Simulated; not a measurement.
The cerium ion Ce3+, 55 electrons, occupied as [Kr] 4d10 4f1 5s2 5p5 6p1 (not the ground configuration). Method: Dirac Kohn-Sham, PBE, spin-unpolarised, spherical densities, finite nucleus; open shells are shared between the two j in proportion to 2j + 1; Fermi nuclear charge, rms radius 4.8771 fm; computed with a radial shooting solver on a logarithmic mesh with Libxc functionals.

Normalised radial functions P(r) = r R(r) (large component), r in bohr:

r	6p1/2	6p3/2
0.001845	0.0019	0.0007
0.00248	0.0029	0.0012
0.003361	0.0044	0.0022
0.004555	0.0067	0.0038
0.006173	0.0104	0.0066
0.008367	0.0161	0.0112
0.01134	0.0247	0.0186
0.01524	0.0368	0.0295
0.02066	0.0534	0.0453
0.028	0.0733	0.0654
0.03795	0.0919	0.0861
0.05143	0.0991	0.0983
0.0697	0.0798	0.0867
0.09447	0.0217	0.0364
0.127	-0.0643	-0.0471
0.1721	-0.1366	-0.1277
0.2333	-0.1192	-0.1288
0.3162	0.0188	-0.0063
0.4285	0.1818	0.1633
0.5807	0.1871	0.1989
0.7807	-0.0267	0.0111
1.058	-0.2903	-0.2616
1.434	-0.3111	-0.3270
1.944	0.0148	-0.0412
2.634	0.4483	0.3982
3.57	0.6260	0.6189
4.799	0.4449	0.4680
6.505	0.1614	0.1801
8.815	0.0259	0.0308
11.95	0.0015	0.0019

6p1/2: eigenvalue -18.863 eV, 4 radial nodes at r = 0.102, 0.306, 0.759, 1.92 bohr, <r> = 3.73 bohr, 90 % of the charge inside 5.25 bohr. 6p3/2: eigenvalue -18.245 eV, 4 radial nodes at r = 0.109, 0.320, 0.790, 2.00 bohr, <r> = 3.84 bohr, 90 % of the charge inside 5.40 bohr.

Run time: the calculation behind this took 0.15 s of wall time on one thread (processor not recorded).
